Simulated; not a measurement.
Reactions of `[SH][Mg][Cl]`.

Program: an electronic-structure code. Geometries: PBE0-D4/def2-TZVP. ΔE: electronic, gas phase. CCSD(T)/CBS is the MP2 limit (def2-TZVPP, def2-QZVPP) plus CCSD(T) − MP2 in def2-TZVPP, frozen cores. This one scheme is used for every species. Functionals use def2-TZVPP. Elements past krypton have def2 core potentials. For Br, In, Mg outer-core shells are correlated without core-valence functions, which leaves a few kJ/mol of doubt a bond. Scalar relativity is left out up to krypton. Each species was taken in one conformer, which may not be the lowest.

```csv
reaction,MP2/CBS(def2) (kcal/mol),PBE-D4 (kcal/mol)
`[SH][Mg][Cl]` + HBr → `[Cl][Mg][Br]` + H₂S,-18.1,-16.2
`[SH][Mg][Cl]` + `[CH3][In]([NH2])[Br]` → `[NH2][Mg][Cl]` + `[CH3][In]([SH])[Br]`,-2.1,-2.2
`[SH][Mg][Cl]` + CH₃SH → `C[S][Mg][SH]` + HCl,20.2,18.9
`[SH][Mg][Cl]` + NH₃ → `[NH2][Mg][SH]` + HCl,34.1,33.3
`[SH][Mg][Cl]` + HCl → `[Cl][Mg][Cl]` + H₂S,-15.7,-14.3
`[SH][Mg][Cl]` + CH₃OH → `C[O][Mg][Cl]` + H₂S,2.5,4.9
`[SH][Mg][Cl]` + H–F → `[F][Mg][SH]` + HCl,5.9,4.4
```

Question: Give the CCSD(T)/CBS values in the same order. (An estimate is asked.)

Answer: Computed: -17.8, -1.5, 20.1, 33.9, -15.6, 2.9, 5.7 kcal/mol.

Largest T1 diagnostic: 0.012, for `[CH3][In]([NH2])[Br]`.

Wall times of runs on species here (2 to 9 atoms): PBE0-D4/def2-TZVPP single point (17 runs), 0.15 to 8.6 s each; PBE0-D4/def2-TZVP vibrational analysis (16 runs), 1.2 s to 5 min each. They ran on 2 to 4 threads of various AMD EPYC, Arm Neoverse and Intel Xeon processors (where recorded). Some hosts were shared, and the program was a development build.
